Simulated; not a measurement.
C2H4SSi (`[SiH3]C1=CS1`). Total charge 0; spin multiplicity 1.

```xyz
8

Si    0.182   -1.132   -0.593
C    -0.099    0.439    0.307
C    -0.144    1.699    0.536
S    -0.716    0.920    2.039
H     0.688   -0.820   -1.953
H     1.174   -1.937    0.161
H    -1.103   -1.868   -0.670
H     0.019    2.699    0.172
```

(1) What are the harmonic wavenumbers in cm⁻¹ at PBE0-D4/def2-TZVP (finite differences of forces, unscaled)? (Best estimate.)

(2) Is this a minimum?

(3) Give the ideal-gas thermochemistry at 298.15 K and 1 bar (rigid rotor, harmonic oscillator; point group Cs, symmetry number 1).

## Answers

(1) Computed: 127, 141, 197, 386, 645, 664, 667, 727, 765, 911, 929, 942, 983, 1820, 2237, 2246, 2247, 3297.

(2) Yes, all 18 modes are real.

(3) Zero-point energy 119.2 kJ/mol; H(298) − E = 137.0 kJ/mol; entropy 319.4 J/(mol·K), of which translation 164.7, rotation 108.5, vibration 46.1; G(298) − E = 41.8 kJ/mol.

Wall-clock times of runs on this molecule (8 atoms): PBE0-D4/def2-TZVP relaxation, 32 s; PBE0-D4/def2-TZVP vibrational analysis, 2.1 min. They ran on 2 threads of Arm Neoverse V1. The hosts were shared, so the times are rough. The program was a development build.
